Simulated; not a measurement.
Species: ortho-carborane (charge 0, multiplicity 1).

Calculation: B3LYP-D3(BJ)/def2-SVP. No frequencies were computed at this level.

Input:
```yaml
crystal:
  periodic: [false, false, false]
  atoms:
    - { symbol: C, position_ang: [-0.718718, 1.163981, 0.651015] }
    - { symbol: C, position_ang: [0.472633, 1.391289, -0.368974] }
    - { symbol: B, position_ang: [-0.532299, -1.566676, 0.415422] }
    - { symbol: B, position_ang: [1.036747, -0.930916, 1.003633] }
    - { symbol: B, position_ang: [-1.030678, 0.867388, -1.010873] }
    - { symbol: B, position_ang: [0.869424, 0.806919, 1.19564] }
    - { symbol: B, position_ang: [-0.495661, -0.235361, 1.590199] }
    - { symbol: B, position_ang: [0.809373, -1.310691, -0.732986] }
    - { symbol: B, position_ang: [-0.863275, -0.870384, -1.202456] }
    - { symbol: B, position_ang: [0.497914, 0.211659, -1.59277] }
    - { symbol: B, position_ang: [1.65421, 0.174874, -0.250168] }
    - { symbol: B, position_ang: [-1.651932, -0.198425, 0.247561] }
    - { symbol: H, position_ang: [-1.173238, 2.055096, 1.066771] }
    - { symbol: H, position_ang: [0.742167, 2.420513, -0.572781] }
    - { symbol: H, position_ang: [-0.912296, -2.63961, 0.713244] }
    - { symbol: H, position_ang: [1.751328, -1.55432, 1.699423] }
    - { symbol: H, position_ang: [-1.670024, 1.67486, -1.577667] }
    - { symbol: H, position_ang: [1.35668, 1.578528, 1.936725] }
    - { symbol: H, position_ang: [-0.905751, -0.227261, 2.692661] }
    - { symbol: H, position_ang: [1.378616, -2.202509, -1.247708] }
    - { symbol: H, position_ang: [-1.461782, -1.452, -2.031257] }
    - { symbol: H, position_ang: [0.876109, 0.53503, -2.65864] }
    - { symbol: H, position_ang: [2.772848, 0.474633, -0.456238] }
    - { symbol: H, position_ang: [-2.802496, -0.166715, 0.490224] }
basis:
  gaussian: { orbitals: def2-svp }
hamiltonian:
  xc: b3lyp
  dispersion: d3bj
relax:
  max_steps: 150
```

Output:

```
Functional definition: B3LYP
2606 factors; integrals over basis functions are off by at most 3.5e-4 eV
mean field evaluation 1: about -9020.4466 eV, gradient 5.6e1 eV
mean field evaluation 2: about -9010.1870 eV, gradient 8.7e1 eV
mean field evaluation 4: about -9030.0972 eV, gradient 2.1e0 eV
mean field evaluation 8: about -9030.2868 eV, gradient 1.1e-1 eV
mean field evaluation 16: about -9030.2869 eV, gradient 8.1e-5 eV
mean field -9030.28687712 eV, -331.8569217857 hartree, gradient 8.1e-5 eV, S^2 0.000000; 0 other end points of the search recorded, 0 dependent functions left out
reference -9030.28722657 eV, -331.8569346278 hartree; 37, 37 occupied and 191, 191 virtual orbitals, 2606 factors
relax step   1: F+E_penalty+E_count = -9032.07274808 eV  Δ(F+E_penalty+E_count) = +0.000e0 eV  max|allowed force component| = 4.994e-1 eV/Å  Δτ_max = 0.0000 Å  (27 SCF iters, accepted)
these checks for a lower state are left out or cut short: starts, cluster_reference, orbital_swaps, neighbouring_geometries, increment
2606 factors; integrals over basis functions are off by at most 3.5e-4 eV
mean field -9030.35417820 eV, -331.8593950549 hartree, gradient 8.9e-6 eV, S^2 0.000000; 0 other end points of the search recorded, 0 dependent functions left out
reference -9030.35453140 eV, -331.8594080347 hartree; 37, 37 occupied and 191, 191 virtual orbitals, 2606 factors
relax step   2: F+E_penalty+E_count = -9032.13406941 eV  Δ(F+E_penalty+E_count) = -6.132e-2 eV  max|allowed force component| = 2.013e-1 eV/Å  Δτ_max = 0.0279 Å  (32 SCF iters, accepted)
these checks for a lower state are left out or cut short: starts, cluster_reference, orbital_swaps, neighbouring_geometries, increment
2606 factors; integrals over basis functions are off by at most 3.5e-4 eV
mean field -9030.36513546 eV, -331.8597977269 hartree, gradient 8.8e-6 eV, S^2 0.000000; 0 other end points of the search recorded, 0 dependent functions left out
reference -9030.36549012 eV, -331.8598107603 hartree; 37, 37 occupied and 191, 191 virtual orbitals, 2606 factors
relax step   3: F+E_penalty+E_count = -9032.14194587 eV  Δ(F+E_penalty+E_count) = -7.876e-3 eV  max|allowed force component| = 1.144e-1 eV/Å  Δτ_max = 0.0096 Å  (33 SCF iters, accepted)
these checks for a lower state are left out or cut short: starts, cluster_reference, orbital_swaps, neighbouring_geometries, increment
2606 factors; integrals over basis functions are off by at most 3.5e-4 eV
mean field evaluation 32: about -9030.1849 eV, gradient 1.1e0 eV
mean field -9030.36621806 eV, -331.8598375117 hartree, gradient 8.5e-6 eV, S^2 0.000000; 0 other end points of the search recorded, 0 dependent functions left out
reference -9030.36657266 eV, -331.8598505430 hartree; 37, 37 occupied and 191, 191 virtual orbitals, 2606 factors
relax step   4: F+E_penalty+E_count = -9032.14330594 eV  Δ(F+E_penalty+E_count) = -1.360e-3 eV  max|allowed force component| = 3.295e-2 eV/Å  Δτ_max = 0.0095 Å  (31 SCF iters, accepted)
these checks for a lower state are left out or cut short: starts, cluster_reference, orbital_swaps, neighbouring_geometries, increment
2606 factors; integrals over basis functions are off by at most 3.5e-4 eV
mean field -9030.36669956 eV, -331.8598552064 hartree, gradient 7.6e-6 eV, S^2 0.000000; 0 other end points of the search recorded, 0 dependent functions left out
reference -9030.36705414 eV, -331.8598682369 hartree; 37, 37 occupied and 191, 191 virtual orbitals, 2606 factors
relax step   5: F+E_penalty+E_count = -9032.14346160 eV  Δ(F+E_penalty+E_count) = -1.557e-4 eV  max|allowed force component| = 9.029e-3 eV/Å  Δτ_max = 0.0034 Å  (25 SCF iters, accepted)
2606 factors; integrals over basis functions are off by at most 3.5e-4 eV
mean field -9030.36669956 eV, -331.8598552064 hartree, gradient 7.6e-6 eV, S^2 0.000000; 1 other end points of the search recorded, 0 dependent functions left out
reference -9030.36705414 eV, -331.8598682369 hartree; 37, 37 occupied and 191, 191 virtual orbitals, 2606 factors
Total energy: -9032.14381617 eV, -331.9251630375 hartree
Atom 0 at    -0.730402     1.149010     0.660560 Å, force     0.004545    -0.004893    -0.004053 eV/Å
Atom 1 at     0.486680     1.381089    -0.381271 Å, force    -0.003402    -0.006672     0.002831 eV/Å
Atom 2 at    -0.531025    -1.568055     0.414323 Å, force    -0.003739    -0.003531     0.003090 eV/Å
Atom 3 at     1.033941    -0.924732     1.001738 Å, force    -0.001452    -0.005596    -0.002977 eV/Å
Atom 4 at    -1.030006     0.882682    -1.006493 Å, force     0.002635     0.002283     0.003588 eV/Å
Atom 5 at     0.865747     0.822304     1.194712 Å, force    -0.003097     0.002464    -0.002990 eV/Å
Atom 6 at    -0.499051    -0.242631     1.599307 Å, force     0.000454     0.001707    -0.001119 eV/Å
Atom 7 at     0.808498    -1.312609    -0.732315 Å, force     0.004164    -0.002048    -0.003589 eV/Å
Atom 8 at    -0.861611    -0.864362    -1.199236 Å, force     0.002572    -0.005700     0.001684 eV/Å
Atom 9 at     0.502446     0.207427    -1.603171 Å, force    -0.000773     0.001469     0.001522 eV/Å
Atom 10 at     1.665072     0.170398    -0.253214 Å, force    -0.001558     0.001550     0.000571 eV/Å
Atom 11 at    -1.661708    -0.205600     0.249312 Å, force     0.001108     0.001668    -0.000186 eV/Å
Atom 12 at    -1.185637     2.045295     1.077211 Å, force    -0.003479     0.007905     0.003199 eV/Å
Atom 13 at     0.756029     2.415575    -0.584863 Å, force     0.001977     0.009029    -0.001471 eV/Å
Atom 14 at    -0.925872    -2.654994     0.724563 Å, force     0.001229    -0.001598    -0.001097 eV/Å
Atom 15 at     1.767977    -1.535412     1.723245 Å, force     0.000304     0.001899     0.000769 eV/Å
Atom 16 at    -1.684035     1.690457    -1.590623 Å, force    -0.000729    -0.000066    -0.000892 eV/Å
Atom 17 at     1.367848     1.593254     1.952995 Å, force     0.000770    -0.000099     0.000830 eV/Å
Atom 18 at    -0.896269    -0.235233     2.725691 Å, force    -0.000036     0.000104    -0.000139 eV/Å
Atom 19 at     1.394585    -2.212483    -1.261748 Å, force    -0.000829    -0.001940     0.000640 eV/Å
Atom 20 at    -1.482271    -1.431895    -2.050704 Å, force    -0.000676     0.001921    -0.000348 eV/Å
Atom 21 at     0.867652     0.532812    -2.692815 Å, force     0.000020     0.000056     0.000142 eV/Å
Atom 22 at     2.805316     0.471110    -0.442936 Å, force    -0.000146     0.000026    -0.000055 eV/Å
Atom 23 at    -2.834005    -0.173507     0.475733 Å, force     0.000140     0.000065     0.000050 eV/Å
Dipole moment:    -0.085491     0.887793     0.097979 e Å
```

Cost: about 4 core-minutes (a rough figure).
